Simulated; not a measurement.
Task: Species: Ra3+. Configuration: [Hg] 6p5 (the NIST ground configuration). Method: non-relativistic Kohn-Sham, LDA (Slater exchange, Perdew-Wang correlation), spin-unpolarised, spherical densities, point nucleus; relativity is left out, which matters for an element this heavy; computed with a radial shooting solver on a logarithmic mesh with Libxc functionals. Some entries of the table are withheld. Estimate them.

| orbital | occ. | eigenvalue (hartree) | <r^2> (bohr^2) | r(max) (bohr) |
|---|---|---|---|---|
| 1s | 2 | -3363.606 | (1) | 0.01142 |
| 2s | 2 | -577.9673 | 0.006089 | 0.06186 |
| 2p | 6 | -558.3797 | 0.004475 | 0.04788 |
| 3s | 2 | -143.4968 | 0.03699 | 0.1678 |
| 3p | 6 | -133.9878 | 0.03382 | 0.1573 |
| 3d | 10 | (2) | 0.02571 | (3) |
| 4s | 2 | -35.38801 | 0.1697 | 0.3683 |
| 4p | 6 | (4) | 0.1713 | 0.3655 |
| 4d | 10 | -23.07046 | 0.1726 | 0.3539 |
| 4f | 14 | -12.04336 | 0.1702 | 0.3038 |
| 5s | 2 | -7.99457 | 0.7513 | 0.7719 |
| 5p | 6 | -6.40171 | (5) | 0.8006 |
| 5d | 10 | -3.67100 | 1.098 | 0.8778 |
| 6s | 2 | -1.85636 | 3.740 | 1.685 |
| 6p | 5 | -1.41876 | (6) | 1.856 |

Result: 
(1) 1s <r^2> (bohr^2): 0.0003951
(2) 3d eigenvalue (hartree): -116.1712
(3) 3d r(max) (bohr): 0.1228
(4) 4p eigenvalue (hartree): -31.08358
(5) 5p <r^2> (bohr^2): 0.8336
(6) 6p <r^2> (bohr^2): 4.683

The calculation behind this took 0.11 s of wall time on one thread (processor not recorded).
